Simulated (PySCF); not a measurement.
C4H12Al2Cl2, singlet, geometry from GFN2-xTB (such geometries of metal compounds can be far from the true shape). Base run: M062X/STO-3G (PySCF).

Here is a job for PySCF.
```python
from pyscf import gto, scf, dft

mol = gto.M(
    atom='''
Al    1.598550   -0.030573    0.004640
Al   -1.613369    0.001555    0.004729
Cl    0.007310    1.527782   -0.003867
C     2.389943   -0.031380    1.827676
H     3.011982   -0.915116    2.000758
H     1.655908   -0.009313    2.641937
H     3.048602    0.828156    1.986199
C     2.391369   -0.040965   -1.817664
H     3.037697   -0.909686   -1.976288
H     3.026068    0.833939   -1.989833
H     1.657377   -0.052052   -2.632178
Cl   -0.022529   -1.556797    0.011291
C    -2.405116    0.017061    1.827479
H    -3.052917   -0.848742    1.996461
H    -3.038505    0.894836    1.988878
H    -1.671458    0.014529    2.642337
C    -2.410442   -0.002960   -1.815679
H    -3.061301   -0.869066   -1.970917
H    -1.680285   -0.017792   -2.633478
H    -3.042230    0.874391   -1.985472
''',
    basis='sto-3g',
    charge=0,
    spin=0,
    verbose=4,
)

mf = dft.RKS(mol)
mf.xc = 'm062x'
mf.kernel()
```

Variants of this job, named by their change:

```csv
change,ΔE vs base (mEh),SCF cycles
base,0.000,7
diis = off (with mf.max_cycle = 100),0.000,27
conv_tol = 1e-4,0.000,5
level_shift = 0.3 (with mf.max_cycle = 100),0.000,11
diis_space = 20,0.000,7
diis_space = 2,0.000,9
init_guess = 1e,0.000,11
init_guess = sap,0.000,8
conv_tol = 1e-7,0.000,6
level_shift = 0.1 (with mf.max_cycle = 100),0.000,8
conv_tol = 1e-6,0.000,6
conv_tol = 1e-12,0.000,11
conv_tol_grad = 1e-3,0.000,7
```
